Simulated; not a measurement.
Species: Fm+. Configuration: [Rn] 5f12.5 7s0.5 (fractional occupations, a model configuration). Calculated with a radial shooting solver on a logarithmic mesh with Libxc functionals: Dirac Kohn-Sham, PBE, spin-unpolarised, spherical densities, point nucleus; open shells fill j = l - 1/2 first. Some entries of the table are withheld. Estimate them.

| orbital | occ. | eigenvalue (Ry) | <r^2> (bohr^2) |
|---|---|---|---|
| 1s1/2 | 2 | -10478.77 | 0.0002039 |
| 2s1/2 | 2 | (1) | 0.002964 |
| 2p1/2 | 2 | -1953.363 | 0.002003 |
| 2p3/2 | 4 | -1522.922 | 0.003160 |
| 3s1/2 | 2 | -523.5470 | 0.01928 |
| 3p1/2 | 2 | -492.6712 | 0.01718 |
| 3p3/2 | 4 | -391.3146 | 0.02321 |
| 3d3/2 | 4 | -344.6121 | (2) |
| 3d5/2 | 6 | -325.1801 | (3) |
| 4s1/2 | 2 | -139.6982 | 0.08791 |
| 4p1/2 | 2 | -125.5023 | 0.08686 |
| 4p3/2 | 4 | -97.98771 | 0.1126 |
| 4d3/2 | 4 | -76.10772 | 0.1096 |
| 4d5/2 | 6 | -71.23389 | 0.1174 |
| 4f5/2 | 6 | -42.40115 | 0.1062 |
| 4f7/2 | 8 | -41.04762 | 0.1098 |
| 5s1/2 | 2 | -32.21149 | 0.3595 |
| 5p1/2 | 2 | -26.38301 | 0.3837 |
| 5p3/2 | 4 | -19.26639 | 0.4984 |
| 5d3/2 | 4 | -10.87459 | 0.6036 |
| 5d5/2 | 6 | -9.82641 | 0.6512 |
| 6s1/2 | 2 | -4.70424 | 1.778 |
| 6p1/2 | 2 | -3.00129 | 2.254 |
| 6p3/2 | 4 | -1.95168 | 3.324 |
| 5f5/2 | 6 | -0.73376 | 1.597 |
| 7s1/2 | 0.5 | -0.65094 | 14.61 |
| 5f7/2 | 6.5 | -0.59406 | 1.793 |

Answer. 
(1) 2s1/2 eigenvalue (Ry): -2021.856
(2) 3d3/2 <r^2> (bohr^2): 0.01722
(3) 3d5/2 <r^2> (bohr^2): 0.01880

Timing: the calculation behind this needed 0.17 s (wall time) on one thread (processor not recorded).
